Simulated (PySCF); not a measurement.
A mixed set of molecules. Level of theory: TDDFT CAM-B3LYP/def2-SVPD, vertical, gas phase, core orbitals frozen in the response (PySCF 2.14.0, density-fitted response routines). Geometries: PBE0-D3(BJ)/def2-SVP; one conformer of each isolated species. Triplets are in the Tamm–Dancoff approximation. Relativistic effects are left out although some hold elements past zinc. Ions are computed without counter-ions or solvent.

Question: Rank by computed lowest singlet excitation energy, lowest first.
A. `C=CSCF`
B. `c1c[cH+]1`
C. `C[C@@H]1S[C@H]1F`
D. `FC[C@H]1CS1`
E. `NBNC=O`
F. `CCC(C)(C)[BH2-][NH3+]`
G. `CC(=S)CF`
H. `C1[C@H]([Se]C=C1)C1CC1`

Answer: G (2.62 eV), H (4.22 eV), D (4.90 eV), C (5.02 eV), E (5.30 eV), A (5.69 eV), F (6.13 eV), B (7.24 eV).

```
                SMILES  S1 (eV)  α (au)  gap (eV)  first f ≥ 0.01 (nm)  LUMO (eV)           S1 mainly
              CC(=S)CF     2.62    60.2      6.88                  224      -1.21           H→L (99%)
C1=C[Se][C@H](C2CC2)C1     4.22   104.5      7.79                  236       0.82           H→L (83%)
           FC[C@H]1CS1     4.90    56.0      9.05                  198       0.74           H→L (90%)
      C[C@@H]1S[C@H]1F     5.02    56.7      9.21                  188       0.79           H→L (90%)
                NBNC=O     5.30    47.0      9.94                  187       0.69         H-1→L (91%)
                C=CSCF     5.69    59.8      8.82                  218       0.79           H→L (60%)
 CCC(C)(C)[BH2-][NH3+]     6.13    90.0      8.78                  165       0.41           H→L (97%)
             c1c[cH+]1     7.24    23.4     12.61                  130      -6.62  H-1/H→L/L+1 (≥95%)
```

H and L stand for HOMO and LUMO. A slash joins orbitals within 0.01 eV of each other, whose weights are summed (≥ marks a lower bound).

Mean S1 by what the SMILES shows (count): single bonds only 5.35 eV (3); a double or triple bond but no aromatic ring 4.46 eV (4).

Time and hardware: 8 timed runs behind this (TDDFT CAM-B3LYP/def2-SVPD; inputs of 6 to 23 atoms) needed 14 s to 2.5 min of wall time each (median 44 s), on one thread (processor not recorded).
